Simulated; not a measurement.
Cd4+, configuration [Kr] 4d8. All-electron calculation, scalar-relativistic Kohn-Sham, LDA (Slater exchange, Perdew-Wang correlation), spin-unpolarised, spherical densities, finite nucleus; Fermi nuclear charge, rms radius 4.6087 fm. Program: a radial shooting solver on a logarithmic mesh with Libxc functionals.

Normalised radial functions P(r) = r R(r), r in bohr:

| r | 3d | 4p |
|---|---|---|
| 0.00229 | 0.0000 | 0.0037 |
| 0.002982 | 0.0001 | 0.0059 |
| 0.003852 | 0.0002 | 0.0093 |
| 0.005016 | 0.0004 | 0.0148 |
| 0.006479 | 0.0009 | 0.0231 |
| 0.008437 | 0.0018 | 0.0363 |
| 0.01099 | 0.0038 | 0.0565 |
| 0.01419 | 0.0076 | 0.0853 |
| 0.01848 | 0.0155 | 0.1276 |
| 0.02406 | 0.0310 | 0.1851 |
| 0.03108 | 0.0595 | 0.2547 |
| 0.04047 | 0.1132 | 0.3341 |
| 0.0527 | 0.2073 | 0.4028 |
| 0.06808 | 0.3565 | 0.4277 |
| 0.08864 | 0.5881 | 0.3665 |
| 0.1145 | 0.8915 | 0.1867 |
| 0.1491 | 1.2539 | -0.1183 |
| 0.1942 | 1.5822 | -0.4559 |
| 0.2508 | 1.7508 | -0.6462 |
| 0.3266 | 1.6687 | -0.5206 |
| 0.4252 | 1.3236 | -0.0266 |
| 0.5493 | 0.8560 | 0.6151 |
| 0.7153 | 0.4187 | 1.0961 |
| 0.9314 | 0.1471 | 1.1492 |
| 1.203 | 0.0362 | 0.8518 |
| 1.567 | 0.0052 | 0.4495 |
| 2.024 | 0.0004 | 0.1702 |
| 2.635 | 0.0000 | 0.0403 |
| 3.431 | 0.0000 | 0.0054 |

3d: eigenvalue -449.22 eV, 0 radial nodes, <r> = 0.335 bohr, 90 % of the charge inside 0.529 bohr. 4p: eigenvalue -120.06 eV, 2 radial nodes at r = 0.136, 0.430 bohr, <r> = 0.943 bohr, 90 % of the charge inside 1.39 bohr.

Run time: the calculation behind this took 0.09 s (wall time) on one thread (processor not recorded).
